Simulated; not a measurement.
Correlation energies from several functionals, in hartree. Species: At6+ [Xe] 4f14 5d10 6s1; Ca2+ [Ar]; Si4+ [Ne]. All-electron calculation, non-relativistic Kohn-Sham, exchange-only LDA, spin-polarised, spherical densities, point nucleus. Program: a radial shooting solver on a logarithmic mesh with Libxc functionals. Every spin shell is full or empty, so the densities are truly spherical. Functionals are evaluated on that one density, not self-consistently.

functional     At6+      Ca2+      Si4+
PW92        -8.5789   -1.5113  -0.87605
VWN5        -8.6136   -1.5184  -0.88057
Wigner      -4.3016  -0.94653  -0.53524
Chachiyo    -8.4911   -1.4854  -0.86126
PBE         -5.0338  -0.73858  -0.38912
PBEsol      -5.6267  -0.85707  -0.45924
LYP         -4.4084  -0.78848  -0.42882
P86         -5.6507  -0.84087  -0.44326
AM05        -8.0996   -1.3755  -0.79092
TPSS        -5.0302  -0.74298  -0.39252
SCAN        -5.0412  -0.72406  -0.37832

Time and hardware: 3 timed runs behind this needed 0.1 to 0.29 s of wall time each, on one thread (processor not recorded).
